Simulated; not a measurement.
**Relative stability**

The two ends of one reaction step of CH₆AlFO, singlet (PBE0-D4/def2-TZVP).

A:

| atom | x (Å) | y (Å) | z (Å) |
| --- | --- | --- | --- |
| Al1 | -0.6236 | 0.3310 | -0.0122 |
| H2 | -0.9031 | 1.8965 | -0.1569 |
| C3 | 0.3773 | -0.4167 | 1.4810 |
| F4 | -1.7873 | -0.6636 | -0.7183 |
| H5 | 0.6557 | 0.9316 | -2.1261 |
| O6 | 0.5322 | 0.1049 | -1.6461 |
| H7 | 1.2997 | 0.1421 | 1.6696 |
| H8 | -0.2066 | -0.3845 | 2.4066 |
| H9 | 0.6513 | -1.4623 | 1.3113 |
| H10 | 0.0042 | -0.4789 | -2.2089 |

B:

Al1  (-0.304, -0.429, -0.404)
H2  (-0.874, 1.928, -0.459)
C3  (0.431, -0.457, 1.381)
F4  (-1.942, -0.489, -0.645)
H5  (-0.165, 1.965, -0.709)
O6  (0.714, -0.525, -1.753)
H7  (1.449, -0.061, 1.397)
H8  (-0.179, 0.126, 2.076)
H9  (0.473, -1.479, 1.769)
H10  (0.398, -0.579, -2.653)
(Å)

Computed with an electronic-structure code (basis: def2-TZVPP); correlated methods freeze the cores. B3LYP uses VWN-RPA correlation.

**Question.** Which structure is lower at CCSD(T), and by how much? (An estimate is asked for; the value comes from the calculation.)

**Answer.** The calculation gives: B, by 37.8 kJ/mol (electronic energy, against the other). By their contacts, A is CH₆AlFO ([CH3][AlH]([OH2])[F]) and B is a complex of CH₄AlFO ([CH3][Al]([OH])[F]) + H₂.

All methods give the same order:

| method | E(B) − E(A) (kJ/mol) |
| --- | --- |
| SPW92 | -24.7 |
| PBE-D4 | -39.3 |
| BLYP-D4 | -49.9 |
| r2SCAN-D4 | -40.3 |
| B97M-V | -26.1 |
| PBE0-D4 | -32.7 |
| B3LYP-D4 | -42.9 |
| r2SCAN0-D4 | -35.1 |
| BHLYP-D4 | -35.5 |
| CAM-B3LYP-D4 | -37.7 |
| wB97X-V | -35.2 |
| wB97M-V | -37.0 |
| B2PLYP | -42.8 |
| PBE-QIDH | -33.5 |
| RPA on PBE | -36.7 |
| HF | -30.5 |
| MP2 | -44.7 |
| CCSD | -36.1 |
| CCSD(T) | -37.8 |

The T1 diagnostic stays at or below 0.012.

Labels in which every atom is bracketed show which atoms are joined, not bond orders.

For scale, one of the runs: CCSD(T)/def2-TZVPP, 219 basis functions, launched by `dft run in.yaml --threads 4 --pin off --events-out ev --progress --plain --max-ram 9574MiB`. The run took 40 s on 4 CPU threads of an Intel Xeon Platinum 8488C (shared host), with 3.4 GiB of host memory at its peak.
